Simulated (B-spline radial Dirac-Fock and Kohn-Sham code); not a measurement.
**Core-hole lifetimes of Rf**

System: atomic rutherfordium in the configuration [Rn] 5f14 6d2 7s2 (predicted ground configuration).

Calculated with a B-spline atomic structure program, using one-electron (LDA, Dirac) transition rates at Dirac-Fock energies.

Partial widths are in eV. Coster-Kronig decay leaves a hole in the same principal shell; its rates are the weakest part of the model, often 1.5 to 2.5 times too large and more for N holes. Holes without an open Auger channel, or with an unreliable SCF state, are not listed.

```csv
hole,radiative,Auger,Coster-Kronig,total,fluorescence yield,lifetime (fs)
K,148,2.67,0,150,0.982,0.00438
L1,4.70,2.43,11.5,18.6,0.252,0.0354
L2,7.81,3.17,2.56,13.5,0.577,0.0486
L3,6.33,5.30,0,11.6,0.544,0.0566
M1,0.256,1.96,19.3,21.5,0.0119,0.0306
M2,0.259,2.04,14.9,17.2,0.0150,0.0382
M3,0.293,3.20,9.61,13.1,0.0223,0.0502
M4,0.415,4.45,0.561,5.43,0.0764,0.121
M5,0.376,4.83,0,5.20,0.0722,0.126
N1,0.0193,0.707,14.7,15.4,0.00125,0.0427
N2,0.0224,0.750,12.7,13.4,0.00166,0.0490
N3,0.0144,0.885,9.30,10.2,0.00141,0.0645
N4,0.0106,1.05,5.63,6.69,0.00158,0.0984
N5,0.00828,1.21,5.16,6.37,0.00130,0.103
N6,0.000368,1.11,0.00210,1.11,0.000331,0.591
N7,0.000320,1.19,0,1.19,0.000269,0.554
```
